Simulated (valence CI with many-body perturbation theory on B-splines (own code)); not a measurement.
**Rg VIII: E2, M1 decay**

Calculated by configuration interaction combined with many-body perturbation theory (CI+MBPT): four valence electrons over a frozen Dirac-Fock core [Rn] 5f14, a basis of 9 s, 9 p, 10 d, 8 f, 5 g, 3 h, 1 i functions for each j, with the one-electron correlation potential Σ1 (screened to all orders), the two-electron term Σ2, the three-electron term Σ3, Breit, model QED; selected single and double excitations, second order for the rest, scaled by the run's own slope (own B-spline code, finite nucleus).

No measured levels were compared; by estimate terms of the open shell hold to 2 to 4 % of their energy, and close levels can change places; different configurations can be misplaced against each other by 1,000 to 8,000 cm⁻¹. Core correlation moves these levels by up to 15000 cm⁻¹, and in measured spectra 5 to 20 % of such shifts remained as error; rates that hang on mixing are uncertain with them. The start configuration was taken from a lighter ion of the sequence.

Lines 1 to 50 of 119 in falling wavelength, among levels below 186730 cm⁻¹, chosen from the decays that carry over 1 % of a level's rate. Wavelengths and rates use the calculated energies, so an error of 2000 cm⁻¹ moves a line at 37640 Å by 75 % and its rate by three times that or more. Electric multipoles are in the length gauge, E1 and E2 with the static RPA response of the core. S is in atomic units (e²a₀⁴ for E2 and M2, e²a₀⁶ for E3), for M1 in squared Bohr magnetons. Weak lines are less certain than strong ones. Lines between different terms over intervals too small for the method are left out, as are lines whose strength nearly cancels.

Levels are named by their leading jj configuration (3d3/2^4 stands for four electrons in 3d with j = 3/2), which in mixed levels can hold well under half, so a name can repeat and another be missing. Letters in brackets count levels of one name in rising energy.

| λ vac (Å) | Upper | Lower | Type | A (s⁻¹) | S (a.u.) |
| --- | --- | --- | --- | --- | --- |
| 37640 | (6d3/2^3 6d5/2) J=3 | (6d3/2^3 6d5/2) J=4 | M1 | 2.15e-01 | 2.98e+00 |
| 29110 | (6d3/2^2 6d5/2^2) J=6 | (6d3/2^2 6d5/2^2) J=5 | M1 | 3.35e-01 | 3.98e+00 |
| 24260 | (6d3/2^3 6d5/2) J=3 | (6d3/2^3 6d5/2) J=2 | M1 | 1.35e+00 | 5.00e+00 |
| 18230 | (6d3/2^2 6d5/2^2) J=2 [b] | (6d3/2^2 6d5/2^2) J=1 | M1 | 1.68e+00 | 1.89e+00 |
| 12400 | (6d3/2^3 7s) J=2 | (6d3/2^3 7s) J=1 | M1 | 1.18e+01 | 4.18e+00 |
| 11010 | (6d3/2^2 6d5/2^2) J=1 | (6d3/2^2 6d5/2^2) J=0 [a] | M1 | 1.11e+01 | 1.65e+00 |
| 9246 | (6d3/2^3 6d5/2) J=2 | (6d3/2^3 6d5/2) J=1 | M1 | 3.15e+01 | 4.62e+00 |
| 8560 | (6d3/2^2 6d5/2^2) J=4 [b] | (6d3/2^2 6d5/2^2) J=3 [a] | M1 | 1.34e+01 | 2.80e+00 |
| 8301 | (6d3/2^2 6d5/2^2) J=2 [d] | (6d3/2^2 6d5/2^2) J=2 [c] | M1 | 9.50e+00 | 1.01e+00 |
| 7772 | (6d3/2^2 6d5/2^2) J=2 [b] | (6d3/2^2 6d5/2^2) J=2 [a] | M1 | 1.16e+01 | 1.01e+00 |
| 7677 | (6d3/2^2 6d5/2^2) J=4 [b] | (6d3/2^2 6d5/2^2) J=4 [a] | M1 | 2.96e+00 | 4.47e-01 |
| 7534 | (6d3/2 6d5/2^3) J=3 [b] | (6d3/2 6d5/2^3) J=3 [a] | M1 | 1.20e+01 | 1.33e+00 |
| 7173 | (6d3/2^2 6d5/2^2) J=4 [c] | (6d3/2^2 6d5/2^2) J=3 [b] | M1 | 9.22e+00 | 1.13e+00 |
| 6395 | (6d3/2 6d5/2^3) J=1 [b] | (6d3/2 6d5/2^3) J=0 | M1 | 2.32e+01 | 6.75e-01 |
| 5432 | (6d3/2 6d5/2^3) J=1 [b] | (6d3/2 6d5/2^3) J=1 [a] | M1 | 1.50e+01 | 2.67e-01 |
| 4944 | (6d3/2^2 6d5/2^2) J=4 [c] | (6d3/2^2 6d5/2^2) J=5 | M1 | 1.41e+01 | 5.67e-01 |
| 4767 | (6d3/2^2 6d5/2^2) J=4 [a] | (6d3/2^3 6d5/2) J=3 | M1 | 5.04e+01 | 1.82e+00 |
| 4734 | (6d3/2 6d5/2^3) J=3 [a] | (6d3/2^2 6d5/2^2) J=4 [b] | M1 | 3.33e+01 | 9.16e-01 |
| 4525 | (6d3/2^2 6d5/2^2) J=2 [d] | (6d3/2^2 6d5/2^2) J=3 [b] | M1 | 1.53e+01 | 2.63e-01 |
| 4480 | (6d3/2^2 6d5/2^2) J=3 [a] | (6d3/2^3 6d5/2) J=3 | M1 | 2.45e+02 | 5.72e+00 |
| 4443 | (6d3/2^3 7s) J=1 | (6d3/2^2 6d5/2^2) J=2 [b] | M1 | 1.85e+01 | 1.81e-01 |
| 4401 | (6d3/2 6d5/2^3) J=2 [a] | (6d3/2^2 6d5/2^2) J=2 [c] | M1 | 6.24e+01 | 9.85e-01 |
| 4377 | (6d3/2^2 6d5/2^2) J=2 [d] | (6d3/2^2 6d5/2^2) J=2 [b] | M1 | 2.65e+01 | 4.12e-01 |
| 4323 | (6d3/2 6d5/2^3) J=1 [b] | (6d3/2^2 6d5/2^2) J=2 [d] | M1 | 1.25e+02 | 1.13e+00 |
| 4256 | (6d3/2 6d5/2^3) J=3 [c] | (6d3/2 6d5/2^3) J=4 [a] | M1 | 4.93e+01 | 9.86e-01 |
| 4231 | (6d3/2^2 6d5/2^2) J=4 [a] | (6d3/2^3 6d5/2) J=4 | M1 | 3.56e+02 | 9.01e+00 |
| 4226 | (6d3/2^2 6d5/2^2) J=2 [c] | (6d3/2^2 6d5/2^2) J=2 [a] | M1 | 3.57e+01 | 5.00e-01 |
| 4197 | (6d3/2^2 6d5/2^2) J=2 [a] | (6d3/2^3 6d5/2) J=2 | M1 | 1.53e+02 | 2.10e+00 |
| 4167 | (6d3/2^3 6d5/2) J=1 | (6d3/2^4) J=0 | M1 | 3.87e+02 | 3.12e+00 |
| 4010 | (6d3/2^2 6d5/2^2) J=4 [c] | (6d3/2^2 6d5/2^2) J=3 [a] | M1 | 1.78e+01 | 3.82e-01 |
| 3995 | (6d3/2 6d5/2^3) J=3 [b] | (6d3/2^2 6d5/2^2) J=2 [c] | M1 | 9.17e+00 | 1.52e-01 |
| 3805 | (6d3/2^2 6d5/2^2) J=4 [c] | (6d3/2^2 6d5/2^2) J=4 [a] | M1 | 2.03e+02 | 3.73e+00 |
| 3783 | (6d3/2 6d5/2^3) J=5 | (6d3/2^2 6d5/2^2) J=4 [b] | M1 | 2.14e+02 | 4.73e+00 |
| 3782 | (6d3/2^2 6d5/2^2) J=3 [a] | (6d3/2^3 6d5/2) J=2 | M1 | 2.02e+02 | 2.83e+00 |
| 3627 | (6d3/2 6d5/2^3) J=1 [a] | (6d3/2^2 6d5/2^2) J=2 [b] | M1 | 6.68e+01 | 3.55e-01 |
| 3573 | (6d3/2^3 7s) J=1 | (6d3/2^2 6d5/2^2) J=1 | M1 | 8.35e+01 | 4.24e-01 |
| 3388 | (6d3/2 6d5/2^3) J=4 [a] | (6d3/2^2 6d5/2^2) J=5 | M1 | 4.03e+01 | 5.23e-01 |
| 3368 | (6d3/2^2 6d5/2^2) J=5 | (6d3/2^3 6d5/2) J=4 | M1 | 2.41e+02 | 3.75e+00 |
| 3352 | (6d3/2^3 7s) J=2 | (6d3/2^2 6d5/2^2) J=3 [b] | M1 | 1.48e+01 | 1.04e-01 |
| 3337 | (6d3/2 6d5/2^3) J=5 | (6d3/2^2 6d5/2^2) J=6 | M1 | 1.14e+02 | 1.73e+00 |
| 3204 | (6d3/2^2 6d5/2^2) J=1 | (6d3/2^3 6d5/2) J=2 | M1 | 4.99e+02 | 1.83e+00 |
| 3119 | (6d3/2 6d5/2^3) J=6 | (6d3/2^2 6d5/2^2) J=6 | M1 | 2.58e+02 | 3.77e+00 |
| 3070 | (6d3/2^2 6d5/2^2) J=2 [b] | (6d3/2^3 6d5/2) J=3 | M1 | 5.64e+00 | 3.02e-02 |
| 3070 | (6d3/2^2 6d5/2^2) J=2 [b] | (6d3/2^3 6d5/2) J=3 | E2 | 3.00e+00 | 3.65e+00 |
| 3051 | (6d3/2 6d5/2^3) J=2 [a] | (6d3/2^2 6d5/2^2) J=3 [b] | M1 | 2.73e+02 | 1.44e+00 |
| 3050 | (6d3/2 6d5/2^3) J=3 [c] | (6d3/2^2 6d5/2^2) J=4 [c] | M1 | 2.24e+02 | 1.65e+00 |
| 3048 | (6d3/2 6d5/2^3) J=3 [a] | (6d3/2^2 6d5/2^2) J=3 [a] | M1 | 5.00e+02 | 3.67e+00 |
| 3035 | (6d3/2^2 6d5/2^2) J=0 [a] | (6d3/2^3 6d5/2) J=1 | M1 | 1.37e+03 | 1.42e+00 |
| 3025 | (6d3/2 6d5/2^3) J=1 [a] | (6d3/2^2 6d5/2^2) J=1 | M1 | 2.59e+02 | 7.98e-01 |
| 3019 | (6d3/2^2 6d5/2^2) J=6 | (6d3/2^3 6d5/2) J=4 | E2 | 2.54e-01 | 7.39e-01 |

The run behind this needed 5.4 min of wall time on one thread of Intel Xeon at 2.3 GHz. The host was shared with other jobs.
